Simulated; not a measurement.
Consider the formal exchange of groups at a B–Sn bond: `O[BH][SnH2][F]` + `C#CC` → `C#CBO` + `[CH3][SnH2][F]`.

Program: an electronic-structure code. Geometries: PBE0-D4/def2-TZVP. ΔE: electronic, gas phase. CCSD(T)/CBS is the MP2 limit (def2-TZVPP, def2-QZVPP) plus CCSD(T) − MP2 in def2-TZVPP, frozen cores. This one scheme is used for every species. DFT in def2-TZVPP. B3LYP here is the variant with VWN-RPA as its local correlation; programs differ in this. HSE06 is defined as in plane-wave codes. Elements past krypton have def2 core potentials. For Sn outer-core shells are correlated without core-valence functions, which leaves a few kJ/mol of doubt a bond. Each species was taken in one conformer, which may not be the lowest.

`O[BH][SnH2][F]`:

```xyz
8

O     0.721   -0.010   -1.737
B     0.443    0.921   -0.822
Sn   -0.434   -0.050    1.031
F    -0.248   -1.795    0.121
H     0.495   -0.908   -1.432
H     0.664    2.072   -1.050
H     0.455   -0.255    2.474
H    -2.096    0.026    1.414
```

`C#CC`:

Cartesian coordinates in Å:
```
C 1.204 -0.868 -0.829
C 0.354 -0.255 -0.244
C -0.672 0.484 0.463
H 1.958 -1.410 -1.348
H -0.345 1.507 0.667
H -1.591 0.534 -0.126
H -0.908 0.008 1.418
```

`C#CBO`:

Cartesian coordinates in Å:
```
C 1.653 -0.415 0.633
C 0.647 -0.015 0.100
B -0.622 0.498 -0.581
O -1.840 0.014 -0.256
H 2.546 -0.763 1.100
H -0.577 1.344 -1.423
H -1.807 -0.663 0.427
```

`[CH3][SnH2][F]`:

Z-matrix (Å, degrees):
```
C
Sn 1 2.124
H 1 1.090 2 109.3
H 1 1.090 2 109.4 3 -119.7
H 1 1.091 2 110.4 3 120.1
F 2 1.932 1 104.3 3 58.4
H 2 1.706 1 114.7 3 171.9
H 2 1.706 1 114.7 3 -55.0
```

| level | ΔE (kcal/mol) |
| --- | --- |
| r2SCAN-D4 | -12.2 |
| PBE0-D4 | -11.2 |
| B3LYP-D4 | -12.3 |
| HSE06-D4 | -11.3 |
| ωB97X-V | -12.3 |
| PBE-QIDH | -13.0 |
| RPA@PBE/def2-TZVPP | -13.6 |
| CCSD/def2-SVP | -10.5 |

Problem. What does CCSD(T)/CBS give? (An estimate is asked.)

Solution. The calculation gave: -13.9 kcal/mol. The listed levels differ from it by 1.7, 2.7, 1.6, 2.6, 1.6, 0.9, 0.3, 3.4 kcal/mol.

Largest T1 diagnostic among the species: 0.015.

From PBE to PBE0 (25 % exact exchange), in def2-TZVPP and without D4, ΔE moves by −0.9 kcal/mol. At CCSD(T), def2-SVP lies +3.6 kcal/mol from the extrapolated value and def2-TZVPP −0.1 kcal/mol. In def2-TZVPP, CCSD(T) changes the Hartree–Fock value by +2.6 kcal/mol (the triples alone add +0.2 kcal/mol) and MP2 changes it by +1.9 kcal/mol.

CCSD(T)/CBS has its own doubt, a few kJ/mol and more with outer-core shells, so smaller differences from it don't rank the levels.

Wall times of runs on species here (7 to 8 atoms): PBE0-D4/def2-TZVPP single point (4 runs), 0.75 to 3 s each; B3LYP-D4/def2-TZVPP single point (4 runs), 0.95 to 4.3 s each; r2SCAN-D4/def2-TZVPP single point (4 runs), 1.4 to 4.2 s each; wB97X-V/def2-TZVPP single point (4 runs), 2.1 to 7.5 s each; PBE0-D4/def2-TZVP relaxation (4 runs), 4.9 to 36 s each; PBE0-D4/def2-TZVP vibrational analysis (4 runs), 21 s to 1.9 min each. They ran on 2 to 4 threads of various AMD EPYC and Arm Neoverse processors (where recorded). Some hosts were shared with other jobs. The program was a development build.
